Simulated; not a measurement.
Isolated molecules relaxed with PBE0-D4/def2-TZVP; ΔE leaves out vibrations. CBS: MP2 limit from def2 TZ/QZ plus the TZ coupled-cluster correction, frozen cores. Functionals use def2-TZVPP. B3LYP here is the variant with VWN-RPA as its local correlation; programs differ in this. Scalar relativity is left out up to krypton. Each species was taken in one conformer, which may not be the lowest.

Consider the substitution at a C–C bond: `CC(C)C(C)C(C)C` + `[OH][Zn][SH]` → `C[S][Zn][OH]` + `CCC(C)C(C)C`.

`CC(C)C(C)C(C)C`:

```xyz
26

C    -0.435   -1.534   -1.506
C    -0.920   -1.006   -0.160
C    -1.320   -2.180    0.727
C     0.080   -0.086    0.576
C     1.526   -0.536    0.411
C    -0.139    1.407    0.269
C     0.719    2.295    1.161
C     0.044    1.797   -1.192
H    -1.243   -2.069   -2.013
H     0.389   -2.241   -1.378
H    -0.091   -0.744   -2.174
H    -1.825   -0.411   -0.341
H    -2.031   -2.837    0.219
H    -0.446   -2.785    0.991
H    -1.781   -1.838    1.657
H    -0.156   -0.184    1.644
H     1.893   -0.385   -0.607
H     1.633   -1.599    0.641
H     2.189    0.006    1.087
H    -1.188    1.608    0.527
H     0.631    2.010    2.214
H     0.417    3.342    1.070
H     1.776    2.238    0.887
H    -0.676    1.300   -1.843
H    -0.095    2.875   -1.314
H     1.049    1.558   -1.550
```

`[OH][Zn][SH]`:

```xyz
5

O    -1.819   -0.397    0.248
Zn   -0.170    0.229    0.067
S     1.777    1.087   -0.243
H    -1.956   -1.003    0.978
H     2.167    0.085   -1.050
```

`C[S][Zn][OH]`:

```xyz
8

C    -0.008   -1.539    0.596
S    -0.493    0.028    1.394
Zn   -0.018    1.478   -0.118
O     0.474    2.697   -1.311
H    -0.218   -2.325    1.321
H    -0.591   -1.734   -0.302
H     1.055   -1.562    0.361
H    -0.200    2.957   -1.941
```

`CCC(C)C(C)C`:

Cartesian coordinates in Å:
```
C 0.767 2.521 0.103
C -0.120 1.289 0.193
C 0.586 -0.010 -0.194
C 0.930 -0.038 -1.677
C -0.193 -1.271 0.224
C -0.212 -1.458 1.736
C -1.608 -1.326 -0.336
H 0.234 3.415 0.436
H 1.108 2.707 -0.918
H 1.654 2.411 0.734
H -0.500 1.207 1.216
H -0.998 1.427 -0.448
H 1.534 -0.041 0.363
H 0.032 0.052 -2.297
H 1.427 -0.974 -1.947
H 1.599 0.779 -1.952
H 0.361 -2.120 -0.198
H 0.799 -1.437 2.152
H -0.664 -2.417 2.002
H -0.796 -0.678 2.233
H -1.627 -1.214 -1.422
H -2.236 -0.541 0.094
H -2.077 -2.284 -0.097
```

```csv
level,ΔE (kJ/mol)
PBE-D4,13.0
r2SCAN-D4,16.8
PBE0-D4,16.6
B3LYP-D4,14.4
ωB97M-V,21.1
PBE,7.7
HF/def2-QZVPP,11.0
SCS-MP2/def2-QZVPP,19.5
```

(1) What does CCSD(T)/CBS give? (An estimate is asked.)

Largest T1 diagnostic among the species: 0.016.

Results:

(1) The program gave: +21.6 kJ/mol. The listed levels differ from it by -8.6, -4.8, -5.0, -7.2, -0.5, -13.9, -10.6, -2.1 kJ/mol.

In def2-TZVPP, CCSD(T) changes the Hartree–Fock value by +13.8 kJ/mol (the triples alone add +0.8 kJ/mol) and MP2 changes it by +13.7 kJ/mol. The D4 term adds +7.7 kJ/mol with B3LYP and +4.7 kJ/mol with PBE0; it sums over pairs of atoms, weighted by their polarisabilities, and B3LYP, whose exchange is more repulsive, gets the larger term.

CCSD(T)/CBS has its own doubt, a few kJ/mol, so smaller differences from it don't rank the levels.

Wall-clock times of runs on species here (5 to 26 atoms): PBE0-D4/def2-TZVPP single point (4 runs), 1.9 to 12 s each on 2 to 6 threads, plus one NVIDIA H100 GPU for 2 of the runs; B3LYP-D4/def2-TZVPP single point (4 runs), 2.7 to 19 s each on 2 to 6 threads, plus one NVIDIA H100 GPU for 2 of the runs; B97M-V/def2-TZVPP single point (3 runs), 3.4 to 5.5 s each on 2 to 6 threads, plus one NVIDIA H100 GPU for 2 of the runs; wB97M-V/def2-TZVPP single point (4 runs), 3.2 to 9.5 s each on 2 to 6 threads, plus one NVIDIA H100 GPU for 2 of the runs; CCSD(T)/def2-TZVPP single point (2 runs), 22 to 23 s each on one NVIDIA H100 GPU, with 3 to 6 threads; PBE0-D4/def2-TZVP vibrational analysis, 43 s on 2 threads. They ran on AMD EPYC 7R13 or Intel Xeon Platinum 8488C (where recorded). Some hosts and some GPUs were shared, and the program was a development build.
